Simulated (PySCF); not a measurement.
Structure revision by computed shifts

A compound C6H11ClO2Si gives the data below (simulated from a calculation) and was assigned the structure `CC(C)=C(C=O)OC[SiH2]Cl`.

¹³C{¹H} NMR (computed): δ 195.9 (C), 163.8 (CH), 137.2 (C), 54.5 (CH), 26.3 (CH3), 24.8 (CH3).

¹H NMR (300 MHz, computed): δ 7.41 (s, 1H), 5.54 (q, 1H), 5.18 (s, 3H), 2.25 (s, 3H), 1.63 (d, 3H).

A single conformation, one averaged value for each set of equivalent atoms, relativity neglected, in vacuum. Geometry: GFN2-xTB; GIAO PBE0/pcSseg-1 shieldings; PySCF 2.14.0 with density-fitted response routines.

Chemical shifts δ = σref − σ; ¹H (σref 31.72) and ¹³C (σref 186.93) against TMS, all at this level.

(1) Compare with the shifts computed for the proposed structure, pairing carbons in order of shift.

(2) Which isomer fits?

Results:

(1) Numbering as in the mapped SMILES `[CH3:1][C:2]([CH3:3])=[C:4]([CH:5]=[O:6])[O:7][CH2:8][SiH2:9][Cl:10]`. Hydrogens are named by the atom that carries them.

```json
{"atom": "C5", "computed for proposal": "194.1", "given list": "195.9", "difference": "-1.8"}
{"atom": "C4", "computed for proposal": "156.9", "given list": "163.8", "difference": "-6.9"}
{"atom": "C2", "computed for proposal": "156.3", "given list": "137.2", "difference": "+19.1"}
{"atom": "C8", "computed for proposal": "69.4", "given list": "54.5", "difference": "+14.9"}
{"atom": "C1", "computed for proposal": "24.5", "given list": "26.3", "difference": "-1.8"}
{"atom": "C3", "computed for proposal": "23.6", "given list": "24.8", "difference": "-1.2"}
```

The rms difference is 10.3 ppm and the largest +19.1 ppm at C2 (β carbon of a C=C–C=O unit). The carbon types in order of shift don't match either: CH, C, C, CH2, CH3, CH3 for the proposal against C, CH, C, CH, CH3, CH3 in the data. The proposal doesn't fit.

(2) `CC(=O)/C(=C/O[SiH3])[C@@H](C)Cl`.

- Carbon types of the structure: 2 × C, 2 × CH, 2 × CH3, leaving 3 H on heteroatoms.
- δC 195.9: ketone carbonyl carbon; low-lying n→π* states of the double bond to the heteroatom give a large paramagnetic term (-254 ppm).
- δC 163.8: alkene carbon bearing oxygen; an sp2 carbon further deshielded by the attached heteroatom.
- δC 137.2: β carbon of an enol-ether or enamine type C=C.
- δH 5.54: hydrogen on an allylic sp3 CH bonded to Cl; its carbon carries Cl, hence the downfield position.

Other isomers checked: CCOC(=O)/C(Cl)=C/[SiH2]C (rms 19.7 ppm).

This is the structure that produced the data.

Carbons that carry Cl, above all several Cl atoms, come out too deshielded, partly because spin–orbit coupling is missing. Shifts are as computed. Against solution values, carbons near 30 ppm lie about +3 ppm off and those near 130 ppm about +5 ppm; carbons on Cl a further +6 ppm. Of 1309 compounds with measured shifts, 239 miss one by over three times the rms of a fit or turn the order of signals round; such compounds aren't used in these exercises. No couplings were computed; multiplicities are counted from neighbouring protons, with m where these are inequivalent, close in shift, in a saturated or five-membered ring or joined by F or P, and br s for small geminal =CH2 splittings.

Timing: 3 timed runs behind this (PBE0/pcSseg-1 NMR shielding; inputs of 21 atoms) took 81 s to 2.8 min of wall time each, on one thread of various Arm Neoverse and Intel Xeon processors. The hosts were shared with other jobs.
